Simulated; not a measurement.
Results of a calculation; reference values are marked as such.
Isoelectronic series with 46 electrons, all held in the configuration [Kr] 4d10, which need not be the ground one along the series. Level of theory: Dirac Kohn-Sham, PBE, spin-unpolarised, spherical densities, finite nucleus; Fermi nuclear charge, rms radius of each element as measured or else 0.836 A^(1/3) + 0.57 fm (a radial shooting solver on a logarithmic mesh with Libxc functionals). Total energies (hartree) and mean radii <r> (bohr):

ion,E (hartree),4d5/2,4d3/2
Pd,-5046.84357,1.606,1.569
In3+,-5881.12713,1.156,1.142
Te6+,-6788.45852,0.9489,0.9386
Cs9+,-7769.6846,0.8156,0.8068
Pm15+,-9958.8859,0.6455,0.6379
Gd18+,-11169.9403,0.5865,0.5791
Ho21+,-12461.1209,0.5379,0.5306
Yb24+,-13834.4728,0.4971,0.4899
Ta27+,-15292.4224,0.4623,0.4552
Os30+,-16837.5733,0.4322,0.4250
Au33+,-18472.9572,0.4059,0.3986
Pb36+,-20201.8320,0.3827,0.3753
At39+,-22028.0635,0.3620,0.3545
Ra42+,-23955.4576,0.3434,0.3359

Estimate the row of Ce12+.

Answer. E (hartree) -8826.0111; 4d5/2 0.7194; 4d3/2 0.7114.

Run times: 15 timed runs behind this took 0.09 to 0.12 s of wall time each (median 0.1 s), on one thread (processor not recorded).
